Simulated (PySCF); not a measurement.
**Structure from NMR data**

The spectra below were simulated for a compound C₄H₆F₂O₂Si.

$^{1}$H NMR (600 MHz, computed): δ 8.29 (m, 1H), 5.45 (m, 1H), 5.19 (m, 1H), 5.02 (m, 1H), 1.81 (m, 1H), 1.58 (m, 1H).

$^{13}$C{$^{1}$H} NMR (computed): δ 170.6 (CH), 118.3 (C), 97.0 (CH), 23.8 (CH2).

Theory: shielding tensors at PBE0/pcSseg-1 (GIAO), coordinates at the GFN2-xTB level, in PySCF 2.14.0 with density-fitted response routines (relativity neglected, isolated molecule, a single conformation).

Shifts are taken against calculated references (same method and geometry level): $^{1}$H (31.72 ppm) and $^{13}$C (186.93 ppm) against TMS.

Choose the structure that fits.
A. CO[SiH2]C(C=O)=C(F)F
B. O=C1CC(O[SiH](F)F)C1
C. COC1=C[C@@H](F)[Si@@H](F)O1
D. O=CO[C@@]1(F)[SiH2]C[C@H]1F

Answers

D. 

The formula gives 2 degrees of unsaturation (1 ring in the answer). 4 carbon signals for 4 carbons: no two carbons are equivalent. Carbon types of the structure: 1 × C, 2 × CH, 1 × CH2, leaving 2 H on heteroatoms. δC 170.6: ester carbonyl carbon; lone-pair donation from the attached heteroatom keeps it upfield of a ketone carbonyl. δC 118.3: fully substituted sp3 carbon bonded to F and O and Si; 2 electronegative neighbours deshield it. δC 97.0: sp3 CH bonded to F; the inductive effect lowers its shielding. δH 5.45: hydrogen on an sp3 CH bonded to F; its carbon carries F, hence the downfield position. δH 5.19, 5.02: hydrogen on a silicon bonded to 2 C, in a 4-membered ring.

The others: O=C1CC(O[SiH](F)F)C1 would give 3 carbon signals, not 4; CO[SiH2]C(C=O)=C(F)F would give 3 signals for carbon-bound and other non-exchanging H, not 6; COC1=C[C@@H](F)[Si@@H](F)O1 would give 4 signals for carbon-bound and other non-exchanging H, not 6.

Splittings by $^{19}$F in the carbon and heteronuclear signals aren't shown, as no couplings were computed. Shifts are as computed. Against solution values, carbons near 30 ppm lie about +3 ppm off and those near 130 ppm about +5 ppm. Of 1309 compounds with measured shifts, 239 miss one by over three times the rms of a fit or turn the order of signals round; such compounds aren't used in these exercises. No couplings were computed; multiplicities are counted from neighbouring protons, with m where these are inequivalent, close in shift, in a saturated or five-membered ring or joined by F or P, and br s for small geminal =CH2 splittings.

Run times: 4 timed runs behind this (PBE0/pcSseg-1 NMR shielding; inputs of 15 atoms) needed 51 to 71 s of wall time each, on one thread of Arm Neoverse N1. The hosts were shared, so the times are rough.
